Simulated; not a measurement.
Cost and result up the ladder for GaMe3 (C3H9Ga) (13 atoms). Total charge 0; singlet. Geometry: r2SCAN-D4/def2-SVP.

```xyz
13

Ga   -0.004    0.001    0.008
C    -1.419   -1.243   -0.574
H    -1.177   -2.301   -0.392
H    -1.610   -1.116   -1.654
H    -2.369   -1.011   -0.063
C    -0.271    1.948   -0.158
H     0.481    2.373   -0.846
H    -0.113    2.443    0.815
H    -1.269    2.224   -0.530
C     1.686   -0.704    0.741
H     2.387    0.081    1.062
H     2.193   -1.330   -0.014
H     1.485   -1.363    1.603
```

The program on 4 threads of Arm Neoverse V2 on a shared host. Times are rough, and most runs start from the orbitals of an earlier one. ωB97M-V/def2-TZVP serves as the yardstick here, not as an exact answer. Differences are given only for rows in sets of like size (and for xTB, whose basis is part of the method), since another set adds its own error. Binding counts from free atoms at the same level (Ga doublet, C triplet, H doublet; other spins of the atoms weren't run), without zero-point energy or a counterpoise term.

The 6-31G sets use Cartesian d functions. B3LYP takes the VWN-RPA correlation. Correlated methods freeze 12 core orbitals; core or outer-core shells of Ga are correlated, in sets that lack core-valence functions.

Correlated methods converge slowly with the basis.

```
                            level  functions  binding energy per atom (eV)  difference from ωB97M-V/def2-TZVP (eV)
                  PBE-D4/def2-SVP        119                          3.73                                       –
                   B3LYP-D4/6-31G         74                          3.69                                       –
                PBE0-D4/def2-TZVP        195                          3.69                                    0.01
                 B97M-V/def2-TZVP        195                          3.68                                    0.00
           CAM-B3LYP-D4/def2-TZVP        195                          3.69                                    0.01
                         HF/6-31G         74                          2.76                                       –
r2SCAN-D4/def2-TZVP (with forces)        195                          3.69                                    0.01
                     HF/def2-TZVP        195                          2.80                                   -0.88
                 PBE-D4/def2-TZVP        195                          3.71                                    0.03
                 PBE0-D4/def2-SVP        119                          3.71                                       –
                CCSD(T)/def2-TZVP        195                          3.58                                   -0.10
                ωB97X-V/def2-TZVP        195                          3.69                                    0.01
               B3LYP-D4/def2-TZVP        195                          3.67                                   -0.01
                ωB97M-V/def2-TZVP        195                          3.68                                    0.00
```

Estimate how long each takes.

HF/6-31G 0.4 s; PBE-D4/def2-SVP 0.9 s; B3LYP-D4/6-31G 0.95 s; PBE0-D4/def2-SVP 1.1 s; HF/def2-TZVP 1.2 s; PBE-D4/def2-TZVP 1.6 s; B3LYP-D4/def2-TZVP 2.2 s; PBE0-D4/def2-TZVP 2.4 s; CAM-B3LYP-D4/def2-TZVP 2.5 s; r2SCAN-D4/def2-TZVP (with forces) 3.9 s; ωB97X-V/def2-TZVP 6.5 s; ωB97M-V/def2-TZVP 7.5 s; B97M-V/def2-TZVP 8 s; CCSD(T)/def2-TZVP 63 s. On shared hardware such times vary by a factor of up to 3.
